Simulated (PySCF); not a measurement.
## Computed structure and properties of [Ce(NCS)2]+

System: [Ce(NCS)2]+ (singlet in the valence; each metal's 4f electrons, 1 of them, lie in its core potential, out of spins and levels); start: template (C2v). Method: PySCF 2.14.0, RKS PBE0, Ce lcecp-1-SVP with ECP47, N def2-SVP, C def2-SVP, S def2-SVP; non-relativistic Hamiltonian with scalar-relativistic core potentials where named; density fitting; no spin-orbit coupling.

Input of the relaxation:

```python
mol = gto.M(atom='''
Ce     0.00000     0.00000    -0.78036
N      2.21340    -0.00000     0.21024
C      3.29960    -0.00000     0.69634
S      4.76920    -0.00000     1.35394
N     -2.21340     0.00000     0.21024
C     -3.29960     0.00000     0.69634
S     -4.76920     0.00000     1.35394''',
    basis={'Ce': 'lcecp-1-SVP', 'N': 'def2-SVP', 'C': 'def2-SVP', 'S': 'def2-SVP'},
    ecp={'Ce': 'lcecp-1-SVP'},
    charge=1, spin=0)
mf = dft.RKS(mol, xc='PBE0')
mf.grids.atom_grid = (50, 194)  # f atoms: unpruned, at least (60, 302)
mf = mf.density_fit()  # fitting sets: Ce AutoAux, N def2-universal-JKFIT, C def2-universal-JKFIT, S def2-universal-JKFIT
mf.conv_tol = 1e-08; mf.max_cycle = 55
mf.kernel(dm0)  # dm0: converged density of the start geometry
# quasi-Newton relaxation in Cartesian coordinates to a largest gradient under 0.00045 Eh/bohr, steps kept in the point group
```

Run from Python with OMP_NUM_THREADS=2; the lines above give its settings. Where DIIS fails, smearing, a level shift and second-order steps follow.
It took 110 s on 2 threads of Arm Neoverse V1, with other jobs on the host, from the converged density of the start.

Course of the relaxation:

```tsv
step	energy above end (eV)	largest force component within the symmetry (eV/Å)
0	0.9937	4.132
1	0.4830	1.855
2	0.2135	1.265
3	0.1599	0.514
4	0.1176	0.479
5	0.0501	0.495
6	0.0306	0.219
7	0.0258	0.196
11	0.0042	0.261
12	0.0024	0.249
13	0.0010	0.101
14	0.0003	0.039
15	0.0000	0.035
16	0.0000	0.022
```
(The steps between are left out.)

Relaxed geometry (C2v):

```xyz
7

Ce    0.0000    0.0000   -1.3233
N     1.7662    0.0000   -0.0449
C     2.6723    0.0000    0.7722
S     3.8369    0.0000    1.8047
N    -1.7662    0.0000   -0.0449
C    -2.6723    0.0000    0.7722
S    -3.8369    0.0000    1.8047
```

```tsv
contact	Å
Ce1–N2 (NCS)	2.180
Ce1–N5 (NCS)	2.180
```

On the finer grid (75, 302):

```yaml
HOMO: -10.85 eV
LUMO: -6.79 eV
Dipole_about_the_centre_of_mass: 7.76 D
Set_of_Mulliken_populations_of_Ce1_outside_the_core_potential: s 2.11, p 6.08, d 1.23, f 0.06
D3_BJ_dispersion_energy_not_in_the_energies: -0.207 eV
```

```csv
atom,Mulliken (e),Löwdin (e),spin (e)
Ce1,1.52,1.28,0.00
N2,-0.36,-0.29,0.00
C3,0.07,-0.08,0.00
S4,0.03,0.23,0.00
N5,-0.36,-0.29,0.00
C6,0.07,-0.08,0.00
S7,0.03,0.23,0.00
```

The 4f levels lie in the core potential and are missing. Their spin isn't counted.

On the grid (50, 194), as all that follows. Harmonic modes: a minimum within the noise of the softest modes; lowest 24 cm⁻¹ (negative: unstable), highest 2049 cm⁻¹, zero-point energy 0.578 eV.

Taking off one NCS (charge -1, singlet; the rest: singlet) in vacuum, both parts rigid, costs 12.40 eV; the small basis without counterpoise inflates it. Most of it is the attraction of opposite charges; other ways to part are cheaper, and one spin state was tried for the rest.

Rigid scan of NCS along the line from its metal:

(distance to N2 (Å), energy (eV)): (1.88, 1.190), (1.98, 0.461), (2.08, 0.101), (2.18, 0.000), (2.28, 0.077), (2.38, 0.273), (2.58, 0.864), (2.88, 1.898), (3.28, 3.116), (3.78, 4.148)

One start shape was tried, so this needn't be the lowest isomer.

An lcecp potential fixes the number of 4f electrons, so in runs with it no electron can move into or out of that shell.
